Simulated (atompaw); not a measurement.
## Pseudopotential generation for S: PAW (atompaw), PBE, scalar-relativistic.

Input for atompaw 4.2.0.5:

```
S 16
GGA-PBE scalarrelativistic loggrid 1500 logderivrange -4 5 226
3 3 0 0 0 0
3 1 3
0 0 0
c
c
v
c
v
2
1.85 1.40 1.35 1.75
y
-1.7
n
y
-0.8
n
y
0.45
y
2.2
n
custom rrkj gramschmidtortho besselshape
3 0 troulliermartins
1.75
1.85
1.85
1.85
1.85
1.30
PWSCFOUT
UPFDX 0.0125d0 UPFXMIN -7.d0 UPFZMESH 16.d0
END
```

Command:

```bash
atompaw < S.input > S.log
```

Resulting log (summary file):

```
Completed calculations for S (AE)

 Exchange-correlation type: GGA, Perdew-Burke-Ernzerhof

 Radial integration grid is logarithmic
 r0 =   4.9965115E-04 h =   7.9944185E-03   n =      1500 rmax =   8.0000000E+01

 Scalar relativistic calculation

 AEatom converged in  22 iterations
   nz     =  16.00
   delta  =       6.310799486749E-17

 All Electron Orbital energies:
  n  l      occupancy      energy
  1  0      2.0000000E+00 -1.7771385E+02
  2  0      2.0000000E+00 -1.6423218E+01
  3  0      2.0000000E+00 -2.0307853E+00
  2  1      6.0000000E+00 -1.2367751E+01
  3  1      3.0000000E+00 -1.2344770E+00

 Total energy
   Total                    :     -797.22684246534311

 ---
 Completed calculations for S (SC)

 Exchange-correlation type: GGA, Perdew-Burke-Ernzerhof

 Radial integration grid is logarithmic
 r0 =   4.9965115E-04 h =   7.9944185E-03   n =      1500 rmax =   8.0000000E+01

 Scalar relativistic calculation

 SCatom converged in   1 iterations
   nz     =  16.00
   delta  =       3.400217252303E-17

 Valence Electron Orbital energies:
  n  l      occupancy      energy
   3  0      2.0000000E+00 -2.0307853E+00
   3  1      3.0000000E+00 -1.2344770E+00

 Total energy
   Total                    :     -797.22684246452900
   Valence                  :      -65.13557164375962

 PAW parameters:
       lmax =            2
         rc =    1.8522332342182020
        irc =         1029
   rc_shape =    1.4000393147673784
    rc_vloc =    1.3559618400231164
    rc_core =    1.7514002470424785
   Vloc: Norm-conserving Troullier-Martins with l= 3;e=   0.0000E+00
   Projector type: RRKJ pseudization + Gram-Schmidt ortho.
   Bessel compensation charge shape zeroed at   1.4000E+00

 Number of basis functions     6
 No.   n  nodes  l      Energy         Cp coeff         Occ
  1    3    2    0   -0.2030785E+01  0.1000000E+01  0.2000000E+01
  2  999    3    0   -0.1700000E+01 -0.7245864E-03  0.0000000E+00
  3    3    1    1   -0.1234477E+01  0.1000000E+01  0.3000000E+01
  4  999    2    1   -0.8000000E+00  0.1384218E-02  0.0000000E+00
  5  999    0    2    0.4500000E+00  0.1000000E+01  0.0000000E+00
  6  999    1    2    0.2200000E+01  0.8573812E+00  0.0000000E+00

 Eigenvalues of overlap operator (in the basis of projectors):
    1        7.20038228E-02
    2        1.72277934E-01
    3        1.87572529E-01
    4        8.97509199E-01
    5        4.35799305E+00
    6        2.03009336E+01

 Orbital leakage outside PAW augmentation regions
   orb  is_core?  %out_of_sphere
   1 0    T           0.00
   2 0    T           0.00
   3 0    F          31.88
   2 1    T           0.01
   3 1    F          46.35

 Summary of PAW energies
   Total valence energy     :    -65.14164248130538
   Smooth energy            :     27.82179353676993
   One center               :    -92.96343601807531
   Smooth kinetic           :      7.78248029792905
   Vloc energy              :     -1.23080291552362
   Smooth exch-corr         :     -4.52591711174982
   One-center xc            :    -45.76502850832473

  Detected negative values for pseudo core + nhat
    which may cause trouble
  Please try reducing rc_core and or adjusting compensation charge shape
```

The run took about 0.49 s on one core of a shared server CPU.
